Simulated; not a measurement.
The numbers below are computed, except where a source is named.
Ionisation ladder of gold, from Au66+ to Au75+. Each ion is in the ground configuration listed by NIST, and IE = E(next ion) - E(this ion). Code: a radial shooting solver on a logarithmic mesh with Libxc functionals. Model: non-relativistic Kohn-Sham, TPSS, spin-polarised, spherical densities, point nucleus; open shells are filled with parallel spins first (spin-orbit coupling, left out, can overturn this in heavy ions); meta-GGA in the generalised Kohn-Sham scheme; relativity is left out, which matters for an element this heavy.

| species | configuration | E (hartree) | IE, Delta-SCF (eV) | -e(HOMO) (eV) | HOMO | <r> HOMO (bohr) | IE, NIST (eV) | kind | error (eV) |
|---|---|---|---|---|---|---|---|---|---|
| Au66+ | [Ne] 3s2 3p1 | -12629.6271 | 7267.4 | 7206.5 | 3p up | 0.175 | 7910 | theory | -642.6 |
| Au67+ | [Ne] 3s2 | -12362.5539 | 7523.2 | 7471.9 | 3s | 0.185 | 8210 | theory | -686.8 |
| Au68+ | [Ne] 3s1 | -12086.0802 | 7654.1 | 7602.5 | 3s up | 0.185 | 8360 | theory | -705.9 |
| Au69+ | [Ne] | -11804.7962 | 17829.1 | 17662.0 | 2p | 0.0670 | 18040 | theory | -210.9 |
| Au70+ | [He] 2s2 2p5 | -11149.5880 | 18161.0 | 17995.8 | 2p down | 0.0666 | 18400 | theory | -239.0 |
| Au71+ | [He] 2s2 2p4 | -10482.1838 | 18483.8 | 18324.9 | 2p down | 0.0663 | 18790 | theory | -306.2 |
| Au72+ | [He] 2s2 2p3 | -9802.9184 | 18932.8 | 18761.4 | 2p up | 0.0658 | 19150 | theory | -217.2 |
| Au73+ | [He] 2s2 2p2 | -9107.1508 | 19273.2 | 19103.8 | 2p up | 0.0655 | 21470 | theory | -2196.8 |
| Au74+ | [He] 2s2 2p1 | -8398.8753 | 19604.1 | 19441.2 | 2p up | 0.0652 | 21920 | theory | -2315.9 |
| Au75+ | [He] 2s2 | -7678.4387 | 20069 | 19952.9 | 2s | 0.0774 | 22500 | theory | -2431.3 |

Reference values: NIST Atomic Spectra Database (exp. = measured, semi-emp. = semi-empirical, theory = theoretical value adopted there). The ionisation energy per charge of the ion left behind rises most, in proportion, at Au69+ ([Ne]), from 110.93 to 254.70 eV. Relativity is left out here, which matters for elements this heavy. Open shells are spherical and high-spin; term and fine-structure splittings are not resolved.

Run times: 11 timed runs behind this took 0.04 to 0.1 s of wall time each (median 0.05 s), on one thread (processor not recorded).
